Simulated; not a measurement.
Values are calculated unless marked as measured or tabulated.
P+, 14 electrons, occupied as [Ne] 3s1 3p3 (not the ground configuration).

Code: a radial shooting solver on a logarithmic mesh with Libxc functionals. Model: scalar-relativistic Kohn-Sham, PBEsol, spin-polarised, spherical densities, finite nucleus; open shells are filled with parallel spins first; Fermi nuclear charge, rms radius 3.1889 fm.

Energy parts (eV):
part                      energy
total                  -9273.377
kinetic                 9302.005
electron-nucleus      -21988.848
Hartree                 4019.215
exchange-correlation    -605.748

Orbitals (lengths in bohr, moments of r in powers of bohr; <r^-3> diverges for s and p1/2):
orbital	occ.	eigenvalue (eV)	<r>	<r^-3>	<1/r>
1s up	1	-2091.885	0.1037	-	14.63
1s down	1	-2091.299	0.1037	-	14.63
2s up	1	-185.1141	0.5206	-	2.818
2s down	1	-184.4266	0.5198	-	2.819
2p up	3	-135.9455	0.4858	63.37	2.709
2p down	3	-135.1084	0.4846	63.40	2.711
3s up	1	-25.2842	1.792	-	0.7614
3p up	3	-15.9904	2.064	4.935	0.6505

The highest occupied level is 3p up at -15.990 eV. The density falls to 0.001 e/bohr^3 at r = 3.84 bohr. Summed over all electrons, <r^2> = 21.06 bohr^2, which gives a Langevin (diamagnetic) susceptibility term of -16.7 x 10^-6 cm^3/mol.

Run on one thread of a shared host, so times are rough (Arm Neoverse V2): 0.08 s of CPU time, 0.08 s wall, 14 iterations on 2189 mesh points.
